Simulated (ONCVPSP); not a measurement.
# Before and after: ONCV potential for Pu (Z = 94)

plutonium (Pu), optimised norm-conserving Vanderbilt (ONCV), made with ONCVPSP 4.0.1 (PW91, scalar-relativistic). Core [Xe] 4f14 5d10, reference 5f6 6s2 6p6 7s2. Waves: 6s+7s: rc 2.60 bohr, ncon 4, nbas 8, qcut 4.6 1/bohr, 2 projectors; 6p: rc 2.70 bohr, ncon 5, nbas 8, qcut 5 1/bohr, 3 projectors, debl 1.4 Ha; d scattering state at 0.37 Ha: rc 2.75 bohr, ncon 3, nbas 8, qcut 3.8 1/bohr, 1 projector; 5f: rc 1.85 bohr, ncon 4, nbas 9, qcut 9.5 1/bohr, 1 projector. Local part: polynomial inside 1.30 bohr (lpopt 1, dvloc0 0 Ha). Core correction: Teter function, parameters optimised by the program.

In the d channel the program set the typed energies aside and used 0.050 Ha.

All-electron outer shells of the reference configuration (PW91, scalar-relativistic, ld1.x):

| shell | level (eV) | outermost node (bohr) | outermost maximum (bohr) |
| --- | --- | --- | --- |
| 6s | -49.07 | 0.75 | 1.29 |
| 6p | -22.42 | 0.85 | 1.56 |
| 7s | -3.90 | 1.69 | 3.47 |
| 5f | -2.01 | 0.42 | 0.99 |

Change: local potential polynomial inside 1.30 bohr (lpopt 1, dvloc0 6 Ha).

Cutoffs: the cutoffs (Ha) at which the residual kinetic energy of the hardest occupied pseudo-wave falls to 1 and 0.1 mHa per electron; they do not see the model core or the augmentation charge, which bear on the density cutoff. Errors are all-electron minus pseudo energies relative to the spin-unpolarised reference configuration.

Q: What does the change do?

A: The potential gets neither clearly harder nor softer (35 Ha and 39 Ha → 35 Ha and 39 Ha); the bound ghost in s disappears; the lowest positive-energy flag moves from p at 167.3 eV to s at 53.0 eV; the errors of the 3 common tests hardly move; the range in which the s phases agree narrows (upper end 3.8 → 1.7). In the separable form a ghost depends on how the local part lies against the semilocal potential of the channel, so the choice of the local part can create or remove one.

| quantity | base | changed |
| --- | --- | --- |
| cutoff, loose | 35 Ha | 35 Ha |
| cutoff, tight | 39 Ha | 39 Ha |
| bound ghosts | s | none |
| GHOST(+) flags under 300 eV | p at 167.3 eV | s at 53.0 eV, p at 210.5 eV |
| tests with a reliable result | 3 of 4 | 3 of 4 |
| error for 5f6 6s2 6p6 7s1, meV [ΔE 6.37 eV] | -4.3 | -4.2 |
| error for 5f6 6s2 6p6 7s0, meV [ΔE 18.13 eV] | -12 | -12 |
| error for 5f6 6s2 6p6 7s1.5, meV [ΔE 2.55 eV] | -1.3 | -1.3 |
| s: phases at 2.63 bohr within 0.05 rad from the reference energy up to (Ha; the scan ends near 5) | 3.8 | 1.7 |
| p: phases at 2.75 bohr within 0.05 rad from the reference energy up to (Ha; the scan ends near 5) | 4.9 | 5.0 |
| d: phases at 2.80 bohr within 0.05 rad from the reference energy up to (Ha; the scan ends near 5) | 1.0 | 1.1 |
| f: phases at 1.87 bohr within 0.05 rad from the reference energy up to (Ha; the scan ends near 5) | 1.5 | 1.5 |
| rms error of d²Exc/dni dnj with the model core, mHa | 1.77 | 1.77 |

 A true bound ghost makes a file unfit for plane-wave use even where its test errors are small: the radial tests pick states by their node count and pass the ghost by.

The phases are scanned on a grid, which can step over a narrow ghost, so a range of agreement may be shorter than given.

Run times: two timed runs behind this took 12 s of wall time each, on one thread (processor not recorded).
